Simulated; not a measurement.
Reaction (formal exchange of groups at a C–O bond): `BO[CH2][AlH2]` + `F[SiH3]` → `F[SiH2][CH2][AlH2]` + `BO`

Calculated with an electronic-structure code (gas phase, PBE0-D4/def2-TZVP geometries, no zero-point term in ΔE). CBS: MP2 limit from def2 TZ/QZ plus the TZ coupled-cluster correction, frozen cores. This one scheme is used for every species. Functionals use def2-TZVPP. B3LYP here is the variant with VWN-RPA as its local correlation; programs differ in this. Each species was taken in one conformer, which may not be the lowest.

**Question.** Is it downhill or uphill in electronic energy at CCSD(T)/CBS, and by how much? (Best estimate.)

**Answer.** The program gave: Downhill: ΔE = -32.9 kcal/mol.

**Question.** What do these levels give: r2SCAN-D4, CAM-B3LYP-D4, B2PLYP, r2SCAN, B3LYP, CCSD/def2-TZVPP? (An estimate is asked.)

**Answer.** Computed: r2SCAN-D4 -33.0, CAM-B3LYP-D4 -30.2, B2PLYP -31.2, r2SCAN -33.0, B3LYP -29.6, CCSD/def2-TZVPP -32.1 kcal/mol.

Largest T1 diagnostic among the species: 0.014.

At CCSD(T), def2-SVP lies +3.9 kcal/mol from the extrapolated value and def2-TZVPP +0.7 kcal/mol. From r2SCAN to r2SCAN0 (25 % exact exchange), in def2-TZVPP and without D4, ΔE moves by −0.8 kcal/mol.

Wall-clock times of runs on species here (5 to 10 atoms): CCSD(T)/def2-SVP single point (4 runs), 0.25 to 3.6 s each; PBE0-D4/def2-TZVP vibrational analysis (4 runs), 7.5 s to 2.9 min each. They ran on 2 threads of Arm Neoverse V1 or Intel Xeon Platinum 8259CL (where recorded). Some hosts were shared, so the times are rough. The program was a development build.
